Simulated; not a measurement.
Two structures of CH8N2Si, singlet, reached by relaxing down either side of one saddle point (PBE0-D4/def2-TZVP). Energies are electronic, without zero-point energy. Computed with an electronic-structure code (basis: def2-TZVPP and def2-QZVPP); correlated methods freeze the cores. Extrapolation: Hartree–Fock as exp(−7.88 √X), correlation as X^−2.97. First:

```
12
angstrom
Si -0.5309 0.7790 0.6576
N 0.4175 -0.6425 0.6504
C 0.4526 -1.6123 -0.4211
N -0.1526 1.7259 -0.7174
H 0.7714 2.0905 -0.8790
H -0.2387 1.3787 1.9922
H -2.0078 0.5904 0.5358
H 0.7523 -0.9871 1.5351
H -0.2361 -2.4530 -0.2671
H 0.1754 -1.1232 -1.3574
H 1.4593 -2.0204 -0.5566
H -0.8625 2.2742 -1.1724
```

Second:

Si1  (-0.738, 1.000, 0.580)
N2  (0.658, -0.318, 0.442)
C3  (0.398, -1.320, -0.609)
N4  (-0.388, 1.779, -0.784)
H5  (1.431, 0.280, 0.148)
H6  (-0.364, 1.480, 1.959)
H7  (-1.899, 0.068, 0.813)
H8  (0.904, -0.754, 1.327)
H9  (-0.443, -1.941, -0.302)
H10  (0.130, -0.769, -1.510)
H11  (1.274, -1.944, -0.786)
H12  (-0.962, 2.439, -1.278)
(Å)

Question: Which bonds change from the first to the second?

Answer: CH₈N₂Si ([CH3][NH][SiH2][NH2]) → SiNH₃ ([NH][SiH2]) + CH₅N ([CH3][NH2]) (still joined by a long Si–N bond); bonds formed: N2–H5; bonds broken: N4–H5; bonds weakened to dative contacts: Si1–N2.

Question: Give the saddle point's structure and its height above each. (Judge from chemistry; the value comes from the calculation.)

Answer: By the calculation: 2.197 eV above the first and 0.333 eV above the second (CCSD(T) at an estimated basis limit (MP2 extrapolated from triple and quadruple zeta, plus CCSD(T) − MP2 in triple zeta)).
Si1  (-0.821, 0.907, 0.580)
N2  (0.597, -0.251, 0.267)
C3  (0.398, -1.512, -0.443)
N4  (-0.070, 1.875, -0.522)
H5  (0.793, 0.727, -0.421)
H6  (-0.839, 1.188, 2.050)
H7  (-2.065, 0.127, 0.290)
H8  (1.261, -0.342, 1.027)
H9  (-0.060, -2.269, 0.197)
H10  (-0.264, -1.332, -1.291)
H11  (1.347, -1.896, -0.822)
H12  (-0.277, 2.777, -0.912)
(Å)

No T1 diagnostic of these runs exceeds 0.013.

Labels in which every atom is bracketed show which atoms are joined, not bond orders.

For scale, one of the runs: CCSD(T)/def2-TZVPP, 247 basis functions (an equivalent command: `dft run in.yaml --threads 4`). The run took 100 s on 4 CPU threads (shared host), with 5.1 GiB of host memory at its peak.
